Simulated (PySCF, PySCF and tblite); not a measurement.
A run on one conformer of C7H14O2, numbered as in [CH3:1][C:2](=[O:3])[C:4]([CH3:5])([CH3:6])[CH2:7][CH2:8][OH:9], from an ensemble study. The sound level was PBE0/6-31G* on GFN2-xTB geometries.

Input:

```
{"job": {"xc": "PBE0", "basis": "6-31G*", "kind": "nmr", "pop": false}, "charge": 0, "multiplicity": 1}
C      2.044600    -1.364600    -0.184900
C      0.627000    -1.090800     0.291600
O     -0.056900    -2.033100     0.714000
C      0.112400     0.365700     0.303900
C      0.609700     1.147400    -0.898000
C      0.646100     1.014300     1.594100
C     -1.439900     0.375900     0.371000
C     -2.162700    -0.072900    -0.889800
O     -1.677400    -1.314300    -1.393000
H      2.296700    -2.403600     0.030100
H      2.091600    -1.202100    -1.264400
H      2.743100    -0.721000     0.339700
H      0.138600     2.140700    -0.940200
H      1.699500     1.302800    -0.872800
H      0.389800     0.635800    -1.841300
H      1.743700     1.038100     1.623200
H      0.328700     0.467500     2.491000
H      0.296900     2.042500     1.692300
H     -1.792300     1.386900     0.625600
H     -1.766000    -0.267600     1.208600
H     -3.242200    -0.181800    -0.685300
H     -2.066800     0.673500    -1.684400
H     -1.568900    -1.912300    -0.620900
```

Command: OMP_NUM_THREADS=1 python ens_run.py task.json out

Output:

```
coarse grid: 18456 points
cycle   1  E = -424.9881555196  dE =  9.359e-01  |g| = 9.803e-01  |ddm| = 4.155e+00
cycle   2  E = -424.5731938053  dE =  4.150e-01  |g| = 1.756e+00  |ddm| = 2.509e+00
cycle   3  E = -425.1695230277  dE = -5.963e-01  |g| = 2.987e-01  |ddm| = 1.879e+00
cycle   4  E = -425.1883651423  dE = -1.884e-02  |g| = 7.702e-02  |ddm| = 3.204e-01
cycle   5  E = -425.1893425530  dE = -9.774e-04  |g| = 2.742e-02  |ddm| = 7.809e-02
cycle   6  E = -425.1895009988  dE = -1.584e-04  |g| = 5.250e-03  |ddm| = 2.665e-02
cycle   7  E = -425.1895063295  dE = -5.331e-06  |g| = 1.471e-03  |ddm| = 5.068e-03
final grid: 176080 points
cycle   8  E = -425.1114718329  dE = -5.982e-05  |g| = 1.489e-02  |ddm| = 3.917e-02
cycle   9  E = -425.1113831525  dE =  8.868e-05  |g| = 2.564e-02  |ddm| = 3.552e-02
cycle  10  E = -425.1115196610  dE = -1.365e-04  |g| = 4.020e-03  |ddm| = 2.387e-02
cycle  11  E = -425.1115229386  dE = -3.278e-06  |g| = 4.836e-04  |ddm| = 3.368e-03
cycle  12  E = -425.1115229778  dE = -3.922e-08  |g| = 1.973e-04  |ddm| = 5.672e-04
cycle  13  E = -425.1115229853  dE = -7.575e-09  |g| = 3.532e-05  |ddm| = 1.905e-04
cycle  14  E = -425.1115229856  dE = -2.566e-10  |g| = 1.167e-05  |ddm| = 4.943e-05
converged SCF energy = -425.1115229856

GIAO shielding tensors (ppm)
atom      isotropic    diamagn.    paramagn.     s11        s22        s33       span
  0 C      168.649     254.310     -85.661    153.391    158.511    194.044     40.654
  1 C      -22.918     244.586    -267.504    -99.458    -76.227    106.932    206.389
  2 O     -277.571     399.295    -676.866   -808.804   -363.485    339.576   1148.379
  3 C      149.862     241.101     -91.239    135.515    146.772    167.299     31.784
  4 C      173.813     250.640     -76.827    160.202    171.477    189.759     29.557
  5 C      167.118     248.311     -81.192    148.462    158.628    194.264     45.802
  6 C      155.563     246.699     -91.136    137.658    154.614    174.417     36.759
  7 C      136.056     238.803    -102.747    109.684    125.940    172.544     62.860
  8 O      275.509     396.250    -120.741    194.133    287.034    345.361    151.228
  9 H       30.283      29.520       0.763     26.698     28.902     35.250      8.552
 10 H       29.869      30.486      -0.617     25.910     30.565     33.132      7.222
 11 H       30.046      31.179      -1.133     25.865     31.036     33.237      7.372
 12 H       31.035      31.651      -0.616     27.231     29.261     36.613      9.383
 13 H       30.618      32.060      -1.442     27.394     29.056     35.403      8.009
 14 H       30.340      31.827      -1.487     26.245     29.280     35.494      9.249
 15 H       30.999      31.091      -0.092     26.842     29.756     36.398      9.556
 16 H       31.116      30.574       0.543     27.043     29.232     37.074     10.031
 17 H       31.175      30.988       0.186     28.002     28.953     36.569      8.567
 18 H       31.200      31.771      -0.571     27.066     31.137     35.398      8.332
 19 H       29.208      31.740      -2.532     26.123     28.046     33.455      7.332
 20 H       28.135      28.276      -0.141     23.121     27.598     33.685     10.564
 21 H       28.619      29.410      -0.791     25.298     28.026     32.532      7.233
 22 H       31.581      30.287       1.294     23.742     29.934     41.068     17.326
```

Problem. What is wrong with this calculation, and what did it do to the result?

Solution. The setting at fault: geometries not relaxed beyond the force field. The run converged. Shieldings averaged over the conformers (ppm), as run and sound:
```json
{"atoms": "C1", "as run": "168.5", "sound": "169.8"}
{"atoms": "C2", "as run": "-23.7", "sound": "-12.4"}
{"atoms": "O3", "as run": "-280.7", "sound": "-238.1"}
{"atoms": "C4", "as run": "149.8", "sound": "151.8"}
{"atoms": "C5/C6", "as run": "170.4", "sound": "170.7"}
{"atoms": "C7", "as run": "155.2", "sound": "151.6"}
{"atoms": "C8", "as run": "136.1", "sound": "136.9"}
{"atoms": "O9", "as run": "276.0", "sound": "288.5"}
{"atoms": "H1", "as run": "30.0", "sound": "30.2"}
{"atoms": "H5/H6", "as run": "30.9", "sound": "31.2"}
{"atoms": "H7", "as run": "30.2", "sound": "30.5"}
{"atoms": "H8", "as run": "28.4", "sound": "28.5"}
{"atoms": "H9", "as run": "31.5", "sound": "32.4"}
```

Timing (inputs of 23 atoms): wall time on one thread of Arm Neoverse V1, PBE0/6-31G* NMR shielding in PySCF, 24 s. The hosts were shared with other jobs, which can slow a run.
